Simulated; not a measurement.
C₂H₆F₂OSi, SMILES `C[SiH](F)OCF`. Charge 0, multiplicity 1. The structure was optimised at the PBE0-D4/def2-TZVP level. It is one conformer, not always the lowest.

```xyz
12

C    -0.500    1.665    0.315
Si   -1.030   -0.096    0.199
F    -1.563   -0.370   -1.285
O     0.189   -1.162    0.496
C     1.268   -1.429   -0.309
F     2.067   -0.311   -0.432
H    -1.345    2.335    0.133
H     0.281    1.881   -0.417
H    -0.101    1.877    1.310
H    -2.096   -0.468    1.150
H     1.869   -2.210    0.161
H     0.960   -1.712   -1.321
```

(1) What is the dipole moment at B3LYP/def2-TZVPP? (Best estimate.)

(2) And with PBE, r2SCAN, ωB97M-V? (Best estimate.)

(3) Give the Mulliken charges with B3LYP, r2SCAN, ωB97M-V in def2-TZVPP. (An estimate is asked.)

## Answers

(1) The calculation gave: 0.52 D, with components (0.01, 0.01, 0.52) D in this frame, pointing from negative to positive charge.

(2) The program gave: PBE 0.50 D, r2SCAN 0.50 D, ωB97M-V 0.48 D.

(3) Computed: 
```csv
atom,B3LYP,r2SCAN,ωB97M-V
C1,-0.38,-0.31,-0.44
Si2,0.72,0.72,0.66
F3,-0.33,-0.33,-0.32
O4,-0.37,-0.38,-0.36
C5,0.18,0.27,0.14
F6,-0.25,-0.24,-0.23
H7,0.10,0.08,0.12
H8,0.11,0.09,0.13
H9,0.11,0.08,0.13
H10,-0.10,-0.10,-0.05
H11,0.11,0.06,0.12
H12,0.10,0.06,0.11
```

B3LYP here is the variant with VWN-RPA as its local correlation; programs differ in this.

Wall times of runs on this molecule (12 atoms): PBE0-D4/def2-TZVPP single point, 2.8 s; B97M-V/def2-TZVPP single point, 9.5 s; wB97M-V/def2-TZVPP single point, 11 s; PBE0-D4/def2-TZVP relaxation, 44 s; PBE0-D4/def2-TZVP vibrational analysis, 2.9 min. They ran on 4 threads of Arm Neoverse V2. The hosts were shared, so the times are rough. The program was a development build.
